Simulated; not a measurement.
B2GeH7N, SMILES `[BH2][GeH2][BH]N`. Charge 0, multiplicity 1.

```
atom    x (Å)    y (Å)    z (Å)
  B1  -0.9953  -0.7809  -1.8514
 Ge2  -0.4354   0.7506  -0.6169
  B3   1.0287   0.0412   0.6726
  N4   0.7536  -0.1136   2.0198
  H5  -1.9155  -1.4930  -1.5756
  H6  -0.3646  -1.0350  -2.8349
  H7  -1.6273   1.2877   0.2119
  H8   0.1372   1.9369  -1.4209
  H9   2.1195  -0.2545   0.2770
 H10   1.4321  -0.4559   2.6813
 H11  -0.1330   0.1166   2.4373
```

(1) List the harmonic frequencies (cm⁻¹, unscaled) at PBE0-D4/def2-TZVP. (An estimate is asked.)

(2) Is this a minimum?

(3) Give the ideal-gas thermochemistry at 298.15 K and 1 bar (rigid rotor, harmonic oscillator; point group C1, symmetry number 1).

(4) And at 400, 500, 600, 800 and 1000 K?

Answers

(1) Computed: 50, 123, 146, 221, 406, 463, 480, 567, 595, 643, 662, 746, 859, 894, 909, 930, 1138, 1168, 1356, 1642, 2093, 2116, 2583, 2608, 2674, 3595, 3689.

(2) Yes, all 27 modes are real.

(3) Zero-point energy 199.5 kJ/mol; H(298) − E = 221.2 kJ/mol; entropy 351.3 J/(mol·K), of which translation 168.1, rotation 109.5, vibration 73.7; G(298) − E = 116.4 kJ/mol. Modes under 100 cm⁻¹ are hindered rotations or soft bends, so the harmonic entropy is rough.

(4) 
```json
{"T (K)": "400", "H − E (kJ/mol)": "233.9", "S (J/mol/K)": "387.9", "G − E (kJ/mol)": "78.8"}
{"T (K)": "500", "H − E (kJ/mol)": "248.3", "S (J/mol/K)": "420.0", "G − E (kJ/mol)": "38.3"}
{"T (K)": "600", "H − E (kJ/mol)": "264.3", "S (J/mol/K)": "449.1", "G − E (kJ/mol)": "-5.1"}
{"T (K)": "800", "H − E (kJ/mol)": "299.7", "S (J/mol/K)": "499.9", "G − E (kJ/mol)": "-100.2"}
{"T (K)": "1000", "H − E (kJ/mol)": "338.7", "S (J/mol/K)": "543.3", "G − E (kJ/mol)": "-204.6"}
```

Wall-clock times of runs on this molecule (11 atoms): PBE0-D4/def2-TZVP relaxation, 16 s; PBE0-D4/def2-TZVP vibrational analysis, 86 s. They ran on 4 threads (processor not recorded). The program was a development build.
